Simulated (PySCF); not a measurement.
**Cf⁵⁶⁺ (californium, charge +56) across methods**

[Kr] 4d6, high-spin 5D determinant. All numbers are calculated (PySCF 2.14, no relativity, point nucleus, in an uncontracted even-tempered set (17 s from 8.3 bohr⁻², ratio 2.5; 11 p from 11 bohr⁻², ratio 2.5; 8 d from 11 bohr⁻², ratio 2.5; 4 f from 48 bohr⁻², ratio 2.7; 3 g from 72 bohr⁻², ratio 2.7)).

```csv
method,E (hartree),mean ε 4p β (eV),mean ε 4d α (eV),mean ε 4d β (eV),Σ⟨r²⟩ (bohr²),⟨S²⟩
B3LYP,-27448.17,-3714.5,-3492.8,-3477.1,1.872,6.000
PBE0,-27447.64,-3716.8,-3495.1,-3479.0,1.872,6.000
LDA,-27435.75,-3705.8,-3483.6,-3468.7,1.873,6.000
PW91,-27449.09,-3706.4,-3484.5,-3470.0,1.872,6.000
r2SCAN,-27447.97,-3709.6,-3487.5,-3470.2,1.874,6.000
UHF,-27446.02464,-3746.7,-3525.7,-3505.3,1.874,6.000
```

Q: Estimate the same row for PBE.

A: E (hartree) = -27447.32; mean ε 4p β (eV) = -3706.0; mean ε 4d α (eV) = -3484.2; mean ε 4d β (eV) = -3469.5; Σ⟨r²⟩ (bohr²) = 1.872; ⟨S²⟩ = 6.000.

A non-relativistic calculation at this Z misses sizeable relativistic shifts. Spin-orbit coupling is strong in this species (close to jj coupling), so the high-spin LS determinant is a model state, not a physical level.
